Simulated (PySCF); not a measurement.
Electric field gradients and quadrupole coupling constants

C5H9Cl3Si2.
Cartesian coordinates in Å at the GFN2-xTB level; atoms count from 1:
```xyz
19
C5H9Cl3Si2 angstrom
Cl    -4.530   -0.990   -1.041
C     -3.125   -0.671    0.001
Cl    -2.417   -2.215    0.527
Si    -1.788    0.368   -0.947
Cl    -2.660    2.169   -1.198
Si     0.116    0.450    0.386
C      1.511    1.516   -0.380
C      2.652    0.558   -0.555
C      2.489   -0.706   -0.210
C      1.168   -1.148    0.345
H     -3.511   -0.191    0.900
H     -1.743   -0.269   -2.265
H     -0.151    0.871    1.777
H      1.821    2.346    0.257
H      1.247    1.957   -1.343
H      3.580    0.936   -0.958
H      3.274   -1.441   -0.311
H      1.311   -1.591    1.331
H      0.746   -1.938   -0.279
```

Field gradients from the PBE0/pcSseg-1 density (PySCF, non-relativistic), principal values in atomic units, ordered |Vxx| ≤ |Vyy| ≤ |Vzz|:

```
atom      Vxx      Vyy     Vzz
 Cl1  -1.9583  -2.1862  4.1445
 Cl3  -1.8795  -2.1095  3.9890
 Cl5  -0.9661  -1.1561  2.1223
```

Q: Find the asymmetry η = (Vxx − Vyy)/Vzz and the couplings χ = eQV/h (234.96 MHz × Q in barn × V in au), with Q(35Cl) = −0.0817 b.

A: 
```
atom             environment  nucleus     η  χzz (MHz)  χxx (MHz)  χyy (MHz)
 Cl1          alkyl chlorine     35Cl  0.05     -79.56      37.59      41.97
 Cl3          alkyl chlorine     35Cl  0.06     -76.58      36.08      40.50
 Cl5  silicon-bound chlorine     35Cl  0.09     -40.74      18.55      22.19
```

The tensor is traceless: Vxx + Vyy + Vzz = 0.

Q: What is Vzz at Cl3 in SI units (1 au = 9.71736 × 10²¹ V/m²)?

A: 3.9890 au = 38.762 × 10²¹ V/m².

Q: And the gradient at the other heavy atoms, for which no coupling is worked out here?

A: 
| atom | environment | Vzz (au) | η |
| --- | --- | --- | --- |
| C2 | CHCl2 carbon | -0.526 | 0.71 |
| Si4 | chlorine-bound silicon | 0.646 | 0.98 |
| Si6 | SiH silicon | -0.168 | 0.10 |
| C7 | sp3 carbon bound to silicon | 0.063 | 0.94 |
| C8 | alkene CH carbon | 0.269 | 0.82 |
| C9 | alkene CH carbon | 0.273 | 0.79 |
| C10 | sp3 carbon bound to silicon | 0.065 | 0.73 |

Were the hydrogens deuterons (Q(2H) = 0.00286 b), χzz would run from 103 kHz (H13) to 222 kHz (H17 and H16).

Isolated species at its GFN2-xTB geometry (one conformer only). GFN2-xTB bond lengths can be off by several hundredths of an ångström, more for odd bonds, and the gradients follow them. With so small a basis the couplings can be 20 % off.

The run behind these numbers computed NMR shieldings as well. Time: 2.5 min wall (with the writing of density and orbital grids); peak memory 1.1 GiB. Hardware: Arm Neoverse N1, one thread, no GPU (shared host).
